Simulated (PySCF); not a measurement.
CH4OSe2, SMILES CO[Se][SeH].

Geometry optimised at ωB97X-D3(BJ)/def2-SVP. The values are those of a single conformer.

Two levels are set side by side: TDA-PBE/def2-SVPD (PySCF) and TDA-ωB97X/def2-SVPD (PySCF). Vertical, same geometry. The lowest singlet is HOMO→LUMO 96 % with PBE and HOMO→LUMO 63 %, HOMO→LUMO+1 28 % with the other functional; states are paired by order. Differences are taken from unrounded values.

```json
[
 {"quantity": "lowest singlet excitation (eV)", "TDA-PBE": "3.67"},
 {"quantity": "lowest triplet excitation (TDA) (eV)", "TDA-PBE": "3.09"},
 {"quantity": "first bright state (f over 0.05) (eV)", "TDA-PBE": "5.38"},
 {"quantity": "its oscillator strength", "TDA-PBE": "0.14"}
]
```

**Question.** These are the TDA-PBE values. What does TDA-ωB97X give? (An estimate is asked for; the answer gives what the named calculation found.)

**Answer.** 
```csv
quantity,TDA-ωB97X,TDA-PBE minus TDA-ωB97X
lowest singlet excitation (eV),4.14,-0.47
lowest triplet excitation (TDA) (eV),3.53,-0.43
first bright state (f over 0.05) (eV),6.85,-1.47
its oscillator strength,0.29,-0.16
```

Functionals without exact exchange tend to place singlet excitations lower, as here. Differences between two approximate levels are no errors against the true value.

Rough cost on one machine, each run with all the roots and properties that it gave: TDA-ωB97X against TDA-PBE about 5 times.
